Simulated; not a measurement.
A set of 12 reactions (silylene extrusion), with CCSD(T)/CBS values in kJ/mol:

```json
{"reaction": "`N[SiH](N)N[SiH3]` → `N[SiH3]` + `N[Si]N`", "ΔE": "204.5"}
{"reaction": "`B[SiH2][SiH2]O` → `B[SiH2]O` + `[SiH2]`", "ΔE": "242.6"}
{"reaction": "`O[Si@H](Cl)[Si@H](F)Cl` → `O[Si]Cl` + `F[SiH2]Cl`", "ΔE": "117.3"}
{"reaction": "`CO[SiH](Cl)C#N` → `COC#N` + `[SiH]Cl`", "ΔE": "417.8"}
{"reaction": "`CO[SiH2][SiH2]O` → `CO[SiH3]` + `O[SiH]`", "ΔE": "168.7"}
{"reaction": "`C[Si](C)(Cl)Cl` → Cl₂ + `C[Si]C`", "ΔE": "622.8"}
{"reaction": "`O[SiH2]CC[SiH3]` → `CC[SiH3]` + `O[SiH]`", "ΔE": "179.3"}
{"reaction": "`CN([SiH2]O)[SiH2]O` → `CN[SiH2]O` + `O[SiH]`", "ΔE": "255.6"}
{"reaction": "`CN(C)[SiH](N)F` → `CN(C)[Si]F` + NH₃", "ΔE": "196.9"}
{"reaction": "`C[SiH2]C=O` → `CC=O` + `[SiH2]`", "ΔE": "227.1"}
{"reaction": "`CB[SiH](O)I` → `CBI` + `O[SiH]`", "ΔE": "188.6"}
{"reaction": "`CO[SiH2]S[SiH](F)F` → `F[SiH](F)S` + `CO[SiH]`", "ΔE": "253.5"}
```

Gas-phase electronic energies from the program, PBE0-D4/def2-TZVP geometries. CCSD(T)/CBS adds triple-zeta CCSD(T) − MP2 to the extrapolated MP2 energy (def2 sets, frozen cores). This one scheme is used for every species. DFT in def2-TZVPP. B3LYP here is the variant with VWN-RPA as its local correlation; programs differ in this. def2 core potentials past Kr. For I outer-core shells are correlated without core-valence functions, which leaves a few kJ/mol of doubt a bond. One conformer a species, not always the lowest.

Question: Give the mean, mean absolute and largest difference (level minus CCSD(T)/CBS, kJ/mol) for: PBE-D4, PBE0-D4, ωB97M-V, B2PLYP, PBE, r2SCAN, B3LYP, HF/def2-TZVPP, SCS-MP2/def2-TZVPP, CCSD/def2-TZVPP, CCSD(T)/def2-TZVPP, HF/def2-QZVPP, HF/CBS(def2), MP2/CBS(def2). (Estimate.)

Answer: the program gave:
| level | mean | mean absolute | largest |
| --- | --- | --- | --- |
| PBE-D4 | -6.7 | 13.8 | -39.0 |
| PBE0-D4 | 7.7 | 10.8 | 22.1 |
| ωB97M-V | -8.0 | 8.0 | -14.8 |
| B2PLYP | -11.3 | 11.3 | -16.6 |
| PBE | -17.8 | 19.8 | -50.1 |
| r2SCAN | 11.6 | 12.6 | 26.0 |
| B3LYP | -26.2 | 26.2 | -40.5 |
| HF/def2-TZVPP | -13.7 | 15.9 | -32.1 |
| SCS-MP2/def2-TZVPP | -0.9 | 4.5 | 10.4 |
| CCSD/def2-TZVPP | -8.8 | 8.8 | -13.8 |
| CCSD(T)/def2-TZVPP | -6.7 | 6.7 | -11.2 |
| HF/def2-QZVPP | -13.7 | 15.5 | -31.8 |
| HF/CBS(def2) | -13.7 | 15.5 | -31.8 |
| MP2/CBS(def2) | 17.7 | 17.7 | 37.3 |

The largest T1 diagnostic in the set is 0.016, for `O[SiH]` (customary mark 0.02).

CCSD(T)/CBS is a level of theory with its own doubt, and the functionals carry their triple-zeta basis error, so these figures describe this set and don't rank the functionals.

Wall-clock times of runs on species here (2 to 15 atoms): PBE-D4/def2-TZVPP single point (32 runs), 0.3 to 14 s each on 2 to 4 threads, plus one NVIDIA H100 GPU for 5 of the runs; wB97M-V/def2-TZVPP single point (32 runs), 0.85 to 20 s each on 2 to 4 threads, plus one NVIDIA H100 GPU for 5 of the runs; PBE0-D4/def2-TZVP relaxation (32 runs), 1.3 to 87 s each on 2 to 4 threads, plus one NVIDIA H100 GPU for 5 of the runs; PBE0-D4/def2-TZVP vibrational analysis (25 runs), 0.9 s to 3.8 min each on 2 to 4 threads, plus one NVIDIA H100 GPU for one of the runs. They ran on various AMD EPYC, Arm Neoverse and Intel Xeon processors (where recorded). Some hosts and some GPUs were shared, and the program was a development build.
